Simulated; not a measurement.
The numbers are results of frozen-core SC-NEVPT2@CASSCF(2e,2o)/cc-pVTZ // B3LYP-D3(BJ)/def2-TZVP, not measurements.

Input:
```yaml
crystal:
  periodic: [false, false, false]
  atoms:
    - { symbol: C, position_ang: [-0.841594, 0.084595, 0.167124] }
    - { symbol: Si, position_ang: [0.511513, -1.126612, 0.772502] }
    - { symbol: O, position_ang: [1.870804, -0.399329, 0.151761] }
    - { symbol: H, position_ang: [-1.842659, -0.21342, 0.485994] }
    - { symbol: H, position_ang: [-0.838841, 0.142181, -0.928435] }
    - { symbol: H, position_ang: [-0.651394, 1.095598, 0.547811] }
    - { symbol: H, position_ang: [1.792174, 0.416991, -0.35674] }
basis:
  gaussian: { orbitals: cc-pVTZ }
correlation:
  method: sc_nevpt2
  active_space: { window: { electrons: 2, orbitals: 2 } }
```

Output:

```
Functional definition: HF
862 factors; integrals over basis functions are off by at most 1.3e-3 eV
mean field evaluation 1: about -10991.3812 eV, gradient 4.1e1 eV
mean field evaluation 2: about -10991.3888 eV, gradient 4.1e1 eV
mean field evaluation 4: about -10994.8793 eV, gradient 3.6e0 eV
mean field evaluation 8: about -10994.9341 eV, gradient 4.7e-4 eV
mean field -10994.93405864 eV, -404.0563740210 hartree, gradient 3.0e-6 eV, S^2 0.000000; 0 other end points of the search recorded, 0 dependent functions left out; unrestricted orbitals would lower it
reference -10994.93405864 eV, -404.0563740210 hartree; 16, 16 occupied and 134, 134 virtual orbitals, 862 factors
state -10995.52092240 eV, -404.0779408665 hartree
state -10995.52092240 eV, -404.0779408665 hartree; corrected -11009.19108728 eV, -404.5803101599 hartree
Total energy: -11009.19108728 eV, -404.5803101599 hartree
```
